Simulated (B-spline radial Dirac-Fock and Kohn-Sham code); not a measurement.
**Auger decay of the M3 hole in Cf⁶⁺**

System: californium as Cf⁶⁺ in the configuration [Rn] 5f6.

Calculated with a radial atomic solver, using a relativistic independent-particle model: LDA orbitals of the hole state, radiative multipoles to third order, Auger rates from the Coulomb interaction with a continuum orbital, Dirac-Fock energies. Kinetic energies are configuration averages from the vacuum level; the two-hole energies are estimated from single-hole states.

```tsv
transition	kinetic energy (eV)	width (meV)	share (%)
M3-M5N6	183.8	2850	25.2
M3-M5N7	202.4	3480	30.7
M3-M4O3	255.7	148	1.3
M3-M5O1	325.0	339	3.0
M3-M5O2	405.4	370	3.3
M3-M5O3	492.6	351	3.1
M3-M5O4	614.5	122	1.1
M3-M5O5	628.3	183	1.6
M3-M5P1	713.1	75.2	0.7
M3-M5P2	742.7	73.8	0.7
M3-M5O6	761.1	103	0.9
M3-M5P3	761.9	68.2	0.6
M3-M5O7	763.3	118	1.0
M3-N1N3	1869.4	89.2	0.8
M3-N2N3	2055.6	116	1.0
M3-N3N3	2390.0	141	1.2
M3-N3N4	2690.9	215	1.9
M3-N3N5	2754.2	275	2.4
M3-N2N7	2827.4	75.0	0.7
M3-N3N6	3147.5	215	1.9
M3-N3N7	3164.6	244	2.2
M3-N4N7	3463.8	69.9	0.6
M3-N6N7	3920.4	260	2.3
M3-N7N7	3937.6	104	0.9
```

Coster-Kronig rates are the weakest part of this model and often come out 1.5 to 2.5 times too large. The listed channels hold 89 % of the non-radiative rate. Summed by principal shells, of 11.3 eV in all: MMN 55.9 %, MNN 18.8 %, MMO 17.0 %, MNO 5.0 %, MMP 2.4 %, MNP 0.6 %.
